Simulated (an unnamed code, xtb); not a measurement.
# C5H6F2O: 10 structures ranked

10 gas-phase structures of C5H6F2O, from a drawn sample of its isomers (lower ones may exist). Each was relaxed with GFN2-xTB; where two conformers were screened, the lower at r2SCAN-D4/def2-SVP//GFN2-xTB is listed:

A. `FC1=CCO[C@H](F)C1`, a singlet
B. `O=CC[C@@]1(F)C[C@H]1F`, a singlet
C. `FCOC1=C(F)CC1`, a singlet
D. `F[C@@H]1C[C@]12CO[C@H]2F`, a singlet
E. `O=C/C=C/CC(F)F`, a singlet
F. `F/C=C(/CF)[C@@H]1CO1`, a singlet
G. `FC[C@]1(F)C=CCO1`, a singlet
H. `FCC1=C[C@H](F)OC1`, a singlet
I. `O=C1C[C@@H](F)[C@H]1CF`, a singlet
J. `F[C@@H]1CC[C@]2(F)O[C@H]12`, a singlet

Task: Estimate their order in r2SCAN-D4/def2-SVP//GFN2-xTB energy at these geometries, lowest first.

Result: Calculated order at r2SCAN-D4/def2-SVP//GFN2-xTB: A (0.000), E (0.123), G (0.267), H (0.359), J (0.371), I (0.518), B (0.927), C (1.406), D (1.412), F (1.644) eV. Less than 1 kcal/mol parts H and J; C and D, so the order within those pairs means little.

Energies above the lowest of each column, in eV; the last columns are at r2SCAN-D4/def2-SVP geometries and were run for some of them only (a dash: not run or not comparable):

```csv
structure,GFN2-xTB,HF/STO-3G,r2SCAN-D4/def2-SVP//GFN2-xTB,r2SCAN-D4/def2-SVP,CCSD(T)/def2-SVP + ΔMP2/def2-TZVPP
A,0.000,0.102,0.000,0.000,0.003
E,1.050,1.583,0.123,0.102,0.000
G,0.337,0.527,0.267,0.237,0.119
H,0.291,0.530,0.359,0.349,0.206
J,0.078,0.000,0.371,0.335,0.352
I,0.496,0.761,0.518,0.468,–
B,1.166,1.760,0.927,–,–
C,1.118,1.420,1.406,–,–
D,1.019,1.261,1.412,–,–
F,1.263,2.164,1.644,–,–
```

CCSD(T)/def2-SVP + ΔMP2/def2-TZVPP puts E lowest of those it was run on, with A within 1 kcal/mol; HF/STO-3G picks J. CCSD(T)/def2-SVP + ΔMP2/def2-TZVPP orders those it was run on as E (0.000), A (0.003), G (0.119), H (0.206), J (0.352) eV. Less than 1 kcal/mol parts E and A, so the order within that pair means little. Flexible structures stand in one conformer each, not always the lowest. Frequencies (GFN2-xTB) were run for A, E, G, H, J alone. The ΔMP2 step shifts differences by up to 0.171 eV, which makes them less sure. ΔMP2 is the change of the MP2 energy from the smaller to the larger basis.

Over these structures GFN2-xTB departs from r2SCAN-D4/def2-SVP//GFN2-xTB by 0.264 eV on average once a common shift is removed. The r2SCAN-D4/def2-SVP//GFN2-xTB energy: about 1.9 s on a shared host (unnamed code, xtb 6.7.1).

Hardware for the timed runs behind this: 4 threads of Arm Neoverse V1. The machines were shared with other jobs. The unnamed code was a development build.
